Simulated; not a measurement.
# Match the barriers

Saddle point of CH₅ClOSi, closed shell (CH₅ClOSi ([CH3][SiH]([OH])[Cl]) → CH₃ClSi ([CH2][SiH][Cl]) + H₂O (still joined by a long Si–O bond); bonds formed: O2–H4; bonds broken: C3–H4; bonds weakened to dative contacts: Si1–O2), PBE0-D4/def2-TZVP structure:

| atom | x (Å) | y (Å) | z (Å) |
| --- | --- | --- | --- |
| Si1 | -0.1336 | 0.5476 | 0.5297 |
| O2 | 1.3419 | -0.6256 | 0.2467 |
| C3 | -0.7724 | 0.2418 | -1.0558 |
| H4 | 0.8404 | -0.7351 | -0.6642 |
| H5 | 0.6003 | 1.7666 | 0.9185 |
| Cl6 | -0.8832 | -0.3451 | 2.2322 |
| H7 | 1.3706 | -1.4494 | 0.7546 |
| H8 | -0.7671 | 1.0531 | -1.7784 |
| H9 | -1.5970 | -0.4539 | -1.1834 |

Program: an electronic-structure code. Basis: def2-TZVPP, with def2-QZVPP for the basis limit. Cores are frozen in the correlated methods. B3LYP uses VWN-RPA correlation. Extrapolation: Hartree–Fock as exp(−7.88 √X), correlation as X^−2.97. Four methods, as single points on the PBE0-D4 structures, gave these electronic barriers from the start structure: 294.6, 321.2, 327.4, 381.3 kJ/mol.

The methods were, in alphabetical order, B3LYP-D4, CCSD(T), HF, PBE-D4. Which gave which? (Judge from chemistry; the calculation decides.)

The calculation gives: PBE-D4 294.6; B3LYP-D4 321.2; CCSD(T) 327.4; HF 381.3 kJ/mol. For comparison, CCSD(T) at an estimated basis limit (MP2 extrapolated from triple and quadruple zeta, plus CCSD(T) − MP2 in triple zeta) gives 326.8 kJ/mol.

T1 diagnostic: at most 0.013.

Labels in which every atom is bracketed show which atoms are joined, not bond orders.

For scale, one of the runs: CCSD(T)/def2-TZVPP, 216 basis functions, launched by `dft run in.yaml --threads 4 --pin off --events-out ev --progress --plain --max-ram 9574MiB`. The run took 59 s on 4 CPU threads of an Arm Neoverse V2 (shared host), with 3.1 GiB of host memory at its peak.
